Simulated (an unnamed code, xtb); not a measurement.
Isomers of C5H5NSi in order of energy

6 gas-phase structures of C5H5NSi, from a drawn sample of its isomers (lower ones may exist). Each was relaxed with GFN2-xTB:

A. `C=C1C=C(C#N)[SiH2]1`, a singlet
B. `C#CC#C/C=N\[SiH3]`, a singlet
C. `C#CC#C/C=N/[SiH3]`, a singlet
D. `N#CC1=CC=C[SiH2]1`, a singlet
E. `N#C[SiH]1C=CC=C1`, a singlet
F. `N#C/C=C\C#C[SiH3]`, a singlet

Question: Estimate their order in r2SCAN-D4/def2-SVP energy at these geometries, lowest first.

Answer: Calculated order at r2SCAN-D4/def2-SVP: E (0.0), D (11.3), A (89.0), F (145.9), C (277.9), B (278.8) kJ/mol. Less than 1 kcal/mol parts C and B, so the order within that pair means little.

Energies above the lowest of each column, in kJ/mol; the last columns are at PBE0-D3(BJ)/def2-SVP geometries and were run for some of them only (a dash: not run or not comparable):

```json
{"structure": "E", "GFN2-xTB": "73.5", "HF/STO-3G": "0.0", "r2SCAN-D4/def2-SVP": "0.0", "PBE0-D3(BJ)/def2-SVP": "0.0", "CCSD(T)/def2-SVP + ΔMP2/def2-TZVPP": "0.0"}
{"structure": "D", "GFN2-xTB": "0.0", "HF/STO-3G": "42.1", "r2SCAN-D4/def2-SVP": "11.3", "PBE0-D3(BJ)/def2-SVP": "12.3", "CCSD(T)/def2-SVP + ΔMP2/def2-TZVPP": "33.8"}
{"structure": "A", "GFN2-xTB": "73.7", "HF/STO-3G": "160.7", "r2SCAN-D4/def2-SVP": "89.0", "PBE0-D3(BJ)/def2-SVP": "88.4", "CCSD(T)/def2-SVP + ΔMP2/def2-TZVPP": "109.1"}
{"structure": "F", "GFN2-xTB": "85.4", "HF/STO-3G": "201.4", "r2SCAN-D4/def2-SVP": "145.9", "PBE0-D3(BJ)/def2-SVP": "–", "CCSD(T)/def2-SVP + ΔMP2/def2-TZVPP": "–"}
{"structure": "C", "GFN2-xTB": "104.1", "HF/STO-3G": "411.1", "r2SCAN-D4/def2-SVP": "277.9", "PBE0-D3(BJ)/def2-SVP": "–", "CCSD(T)/def2-SVP + ΔMP2/def2-TZVPP": "–"}
{"structure": "B", "GFN2-xTB": "105.0", "HF/STO-3G": "408.4", "r2SCAN-D4/def2-SVP": "278.8", "PBE0-D3(BJ)/def2-SVP": "–", "CCSD(T)/def2-SVP + ΔMP2/def2-TZVPP": "–"}
```

CCSD(T)/def2-SVP + ΔMP2/def2-TZVPP puts E lowest of those it was run on; GFN2-xTB picks D. Frequencies (GFN2-xTB) were run for A, D, E alone. The ΔMP2 step shifts differences by up to 12.8 kJ/mol, which makes them less sure. ΔMP2 is the change of the MP2 energy from the smaller to the larger basis.

Over these structures GFN2-xTB departs from r2SCAN-D4/def2-SVP by 75.9 kJ/mol on average once a common shift is removed. The r2SCAN-D4/def2-SVP energy: about 2.4 s on a shared host (unnamed code, xtb 6.7.1).

Hardware for the timed run behind this: 2 threads of Arm Neoverse V2. The machine was shared with other jobs. The unnamed code was a development build.
